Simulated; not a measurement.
Results of a calculation; reference values are marked as such.
Species: Tl IV. Configuration: [Xe] 4f14 5d10 (the NIST ground configuration).

Level of theory: scalar-relativistic Kohn-Sham, r2SCAN, spin-polarised, spherical densities, finite nucleus; meta-GGA in the generalised Kohn-Sham scheme; Fermi nuclear charge, rms radius 5.4759 fm (a radial shooting solver on a logarithmic mesh with Libxc functionals).

Energy parts (hartree):
| part | energy |
|---|---|
| total | -20241.0042 |
| kinetic | 22785.1825 |
| electron-nucleus | -50384.5321 |
| Hartree | 7736.5025 |
| exchange-correlation | -378.1570 |

Orbitals (lengths in bohr, moments of r in powers of bohr; r(max) is where P^2 peaks):
| orbital | occ. | eigenvalue (hartree) | r(max) |
|---|---|---|---|
| 1s | 2 | -3150.019 | 0.01003 |
| 2s | 2 | -562.8423 | 0.05812 |
| 2p | 6 | -484.2607 | 0.04832 |
| 3s | 2 | -135.5925 | 0.1638 |
| 3p | 6 | -112.8765 | 0.1637 |
| 3d | 10 | -89.26337 | 0.1335 |
| 4s | 2 | -31.35142 | 0.3689 |
| 4p | 6 | -23.87321 | 0.3888 |
| 4d | 10 | -15.05353 | 0.3954 |
| 5s | 2 | -5.98238 | 0.8093 |
| 4f | 14 | -5.31309 | 0.3590 |
| 5p | 6 | -3.94652 | 0.9052 |
| 5d | 10 | -1.64256 | 1.109 |
| 6s | 0 | -1.26330 | 1.945 |
| 6p | 0 | -0.86361 | 2.406 |

The highest occupied level is 5d at -44.696 eV. Summed over all electrons, <r^2> = 37.25 bohr^2, which gives a Langevin (diamagnetic) susceptibility term of -29.5 x 10^-6 cm^3/mol. The electron density at the nucleus is 2.718e+06 e/bohr^3 (large components only). The density falls to 0.001 e/bohr^3 at r = 3.18 bohr. For comparison, the ionisation energy in NIST's Atomic Spectra Database is 51.14 eV (measured). In exact Kohn-Sham theory the highest level is minus the ionisation energy, but local and semilocal functionals leave it too shallow, through self-interaction and a potential that decays too fast; potentials with the right tail come closer.

Beside tabulated values, note that scalar-relativistic runs lack spin-orbit coupling.

Time and hardware: the run behind this took 0.33 s (wall time) on one thread (processor not recorded).
